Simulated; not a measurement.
The cluster Si₄H₆. The state is a singlet with charge 0. Geometry relaxed at PBE-D4/def2-SVP.

```xyz
10

Si    1.374   -1.072   -0.438
Si    1.152    1.033   -0.913
Si   -0.911    1.164    0.160
Si   -0.666   -1.140    0.683
H    -0.594   -1.439    2.159
H    -0.969    2.073    1.362
H     1.994    2.037   -1.651
H     2.431   -2.104   -0.715
H    -1.719   -2.033    0.075
H    -2.091    1.480   -0.723
```

The restricted singlet is unstable towards broken spin symmetry in Hartree–Fock (as tested in another run); at PBE-D4/def2-SVP this wasn't settled. The structure comes from a short search, and lower isomers may exist.

**Question.** Estimate the harmonic wavenumbers at RKS PBE-D4/def2-SVP (unscaled). Is this a minimum?

**Answer.** 56, 243, 279, 299, 401, 425, 436, 458, 510, 527, 546, 548, 600, 601, 663, 693, 891, 900, 2132, 2137, 2140, 2147, 2156, 2163 cm⁻¹. Yes, no mode is imaginary beyond noise. Zero-point energy 131.3 kJ/mol. Hardware: 4 threads of Arm Neoverse V2 on a shared host. Wall time 33 s.
